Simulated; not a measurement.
Stepwise reaction of `C[Si](F)([SiH3])[SiH3]` with hydrogen sulfide, as a gas-phase model of exchange steps in deposition or etching. ΔE in kJ/mol.

Calculated with an electronic-structure code (gas phase, PBE0-D4/def2-TZVP geometries, no zero-point term in ΔE). CCSD(T)/CBS adds triple-zeta CCSD(T) − MP2 to the extrapolated MP2 energy (def2 sets, frozen cores). This one scheme is used for every species. DFT in def2-TZVPP. B3LYP here is the variant with VWN-RPA as its local correlation; programs differ in this. Each species was taken in one conformer, which may not be the lowest.

| step | reaction | PBE-D4 | B3LYP-D4 | ωB97M-V | CCSD(T)/CBS |
| --- | --- | --- | --- | --- | --- |
| 1 | `C[Si](F)([SiH3])[SiH3]` + H₂S → `C[Si](F)([SiH3])S` + SiH₄ | -67.1 | -75.0 | -81.2 | -77.0 |

(1) Give the row of step 2, `C[Si](F)([SiH3])S` + H₂S → `C[Si](F)(S)S` + SiH₄. (An estimate is asked.)

(2) By hand: ΔE of the 2 steps together at CCSD(T)/CBS.

## Answers

(1) Computed: 
| step | reaction | PBE-D4 | B3LYP-D4 | ωB97M-V | CCSD(T)/CBS |
| --- | --- | --- | --- | --- | --- |
| 2 | `C[Si](F)([SiH3])S` + H₂S → `C[Si](F)(S)S` + SiH₄ | -60.3 | -68.2 | -75.0 | -70.6 |

(2) (-77.0) + (-70.6) = -147.6 kJ/mol, or -73.8 kJ/mol a step.

In ΔE each step is higher than the one before. All are downhill at CCSD(T)/CBS. PBE-D4 differs from CCSD(T)/CBS by 9.9 to 10.3 kJ/mol a step. Isolated molecules leave out the surface, adducts and barriers. Largest T1 diagnostic: 0.013.

Wall times of runs on species here (3 to 14 atoms): B97M-V/def2-TZVPP single point (2 runs), 0.55 to 2 s each on 2 threads; PBE0-D4/def2-TZVP relaxation (5 runs), 0.6 to 48 s each on 2 to 4 threads, plus one NVIDIA H100 GPU for one of the runs. They ran on various AMD EPYC and Arm Neoverse processors (where recorded). Some hosts and some GPUs were shared, and the program was a development build.
